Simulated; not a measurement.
Reactions of C$_{2}$H$_{9}$NOSi, SMILES `CN[SiH](C)O`.

Computed with an electronic-structure code on PBE0-D4/def2-TZVP structures; ΔE is electronic, products minus reactants. CCSD(T)/CBS adds triple-zeta CCSD(T) − MP2 to the extrapolated MP2 energy (def2 sets, frozen cores). This one scheme is used for every species. Functionals use def2-TZVPP. Triplets are unrestricted, without spin–orbit coupling. def2 core potentials past Kr. For I outer-core shells are correlated without core-valence functions, which leaves a few kJ/mol of doubt a bond. Each species was taken in one conformer, which may not be the lowest.

```json
{"reaction": "`CN[SiH](C)O` → `COC(N)[SiH3]`", "B2PLYP (eV)": "3.41", "ωB97M-V (eV)": "3.40", "PBE-D4 (eV)": "3.17", "r2SCAN-D4 (eV)": "3.39"}
{"reaction": "`CN[SiH](C)O` + `CCCF` → `CCCCF` + `CN[SiH2]O`", "B2PLYP (eV)": "0.51", "ωB97M-V (eV)": "0.54", "PBE-D4 (eV)": "0.54", "r2SCAN-D4 (eV)": "0.57"}
{"reaction": "`CN[SiH](C)O` + NH₃ → `CN[SiH](N)O` + CH₄", "B2PLYP (eV)": "-0.76", "ωB97M-V (eV)": "-0.73", "PBE-D4 (eV)": "-0.67", "r2SCAN-D4 (eV)": "-0.74"}
{"reaction": "`CN[SiH](C)O` + HI → `C[SiH](O)I` + CH₃NH₂", "B2PLYP (eV)": "-0.29", "ωB97M-V (eV)": "-0.28", "PBE-D4 (eV)": "-0.36", "r2SCAN-D4 (eV)": "-0.32"}
{"reaction": "`CN[SiH](C)O` + `O[SiH](O)F` → `C[Si@H](O)O[Si@@H](O)F` + CH₃NH₂", "B2PLYP (eV)": "-0.72", "ωB97M-V (eV)": "-0.72", "PBE-D4 (eV)": "-0.66", "r2SCAN-D4 (eV)": "-0.73"}
{"reaction": "`CN[SiH](C)O` → `[CH2]` (triplet) + `CN[SiH2]O`", "B2PLYP (eV)": "4.91", "ωB97M-V (eV)": "5.08", "PBE-D4 (eV)": "5.09", "r2SCAN-D4 (eV)": "4.84"}
{"reaction": "`CN[SiH](C)O` + `[F][AlH][PH2]` → `C[SiH](O)P` + `C[NH][AlH][F]`", "B2PLYP (eV)": "-0.01", "ωB97M-V (eV)": "0.02", "PBE-D4 (eV)": "-0.02", "r2SCAN-D4 (eV)": "-0.01"}
{"reaction": "`CN[SiH](C)O` + NH₃ → `CN[SiH](C)N` + H₂O", "B2PLYP (eV)": "0.54", "ωB97M-V (eV)": "0.51", "PBE-D4 (eV)": "0.48", "r2SCAN-D4 (eV)": "0.53"}
{"reaction": "`CN[SiH](C)O` → `CC(O)N[SiH3]`", "B2PLYP (eV)": "2.06", "ωB97M-V (eV)": "2.05", "PBE-D4 (eV)": "1.95", "r2SCAN-D4 (eV)": "2.05"}
{"reaction": "`CN[SiH](C)O` + H₂S → `C[SiH](O)S` + CH₃NH₂", "B2PLYP (eV)": "-0.04", "ωB97M-V (eV)": "-0.03", "PBE-D4 (eV)": "-0.12", "r2SCAN-D4 (eV)": "-0.08"}
```

(1) Give the CCSD(T)/CBS values in the same order. (An estimate is asked.)

Largest T1 diagnostic: 0.014, for `[F][AlH][PH2]`.

## Answers

(1) The program gave: 3.46, 0.52, -0.72, -0.32, -0.72, 5.04, 0.01, 0.48, 2.06, -0.03 eV.

Wall-clock times of runs on species here (2 to 15 atoms): PBE-D4/def2-TZVPP single point (22 runs), 0.2 to 8.5 s each on 2 to 4 threads, plus one NVIDIA H100 GPU for one of the runs; B97M-V/def2-TZVPP single point (15 runs), 0.55 to 12 s each on 2 to 4 threads; PBE0-D4/def2-TZVP relaxation (22 runs), 0.6 s to 1.8 min each on 2 to 4 threads, plus one NVIDIA H100 GPU for one of the runs; CCSD(T)/def2-TZVPP single point (22 runs), 0.3 s to 14 min each on 2 to 4 threads, plus one NVIDIA H100 GPU for 2 of the runs. They ran on various AMD EPYC, Arm Neoverse and Intel Xeon processors (where recorded). Some hosts and some GPUs were shared with other jobs. The program was a development build.
